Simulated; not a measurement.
Dispersion coefficients C6 (hartree bohr^6) between ground-configuration atoms and ions, from the Casimir-Polder integral (3/pi) of alpha_A(iw) alpha_B(iw). Calculated with a radial shooting solver on a logarithmic mesh with Libxc functionals: scalar-relativistic Kohn-Sham, LB94 model potential, spin-polarised, spherical densities, finite nucleus; open shells are filled with parallel spins first (spin-orbit coupling, left out, can overturn this in heavy ions); Fermi nuclear charge, rms radius of each element as measured or else 0.836 A^(1/3) + 0.57 fm. Response by self-consistent Sternheimer equations with the Hartree and adiabatic LDA kernel, the relativistic mass of each level held fixed and spin-orbit coupling left out. For heavy and open-shell atoms this level of theory can miss by tens of per cent.

C6,Mg3+,At+,Tb3+,Se3+,Gd2+,Nb3+,As2+,O+
Mg3+,0.3300,,,,,,,
At+,6.561,226.2,,,,,,
Tb3+,2.900,76.78,29.91,,,,,
Se3+,2.118,67.38,23.87,20.37,,,,
Gd2+,3.993,121.8,43.96,36.93,67.40,,,
Nb3+,2.542,73.40,27.41,22.52,41.22,25.47,,
As2+,2.733,93.05,31.79,27.80,50.21,30.33,38.32,
O+,1.114,32.69,12.14,10.01,18.31,11.30,13.51,5.019

Static polarisabilities (bohr^3): Mg3+ ([He] 2s2 2p5) 0.3574, At+ ([Hg] 6p4) 23.04, Tb3+ ([Xe] 4f8) 5.435, Se3+ ([Ar] 3d10 4s2 4p1) 5.960, Gd2+ ([Xe] 4f7 5d1) 11.32, Nb3+ ([Kr] 4d2) 5.827, As2+ ([Ar] 3d10 4s2 4p1) 9.112, O+ ([He] 2s2 2p3) 2.597. The combination rule 2 Ca Cb / ((alpha_b/alpha_a) Ca + (alpha_a/alpha_b) Cb) gives 22.57 for Se3+-Nb3+, against 22.52 from the integral.

Time and hardware: 8 timed runs behind this needed 0.28 to 4 s of wall time each (median 1.4 s), on one thread (processor not recorded).
